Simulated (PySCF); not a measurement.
Constitutional and geometric isomers with formula C3H4O. Isolated molecules, 0 K electronic values unless said otherwise. One relaxed conformer stands for each flexible species; it need not be the lowest. Strings in code marks are SMILES.

The dipole moment from two functionals at the same geometries (M06-2X/def2-TZVP), both in PySCF: PBE-D3(BJ)/def2-TZVP and M06-2X/def2-TZVP. 

| species | PBE-D3(BJ)/def2-TZVP (D) | M06-2X/def2-TZVP (D) |
|---|---|---|
| `C#COC` | 1.94 | 1.95 |
| `C=C1CO1` | 1.52 | 1.70 |
| `C(C)#CO` | 1.52 | 1.58 |
| `CC1=CO1` | 2.54 | 2.69 |
| `CC=C=O` | 1.71 | 1.88 |
| `O=C1CC1` | 2.76 | 2.98 |

Over these rows, drawn at random from the members with no instability flagged (it was tested for open shells, ions and some series alone), PBE minus M06-2X: mean -0.13 D, from -0.22 D to -0.01 D.
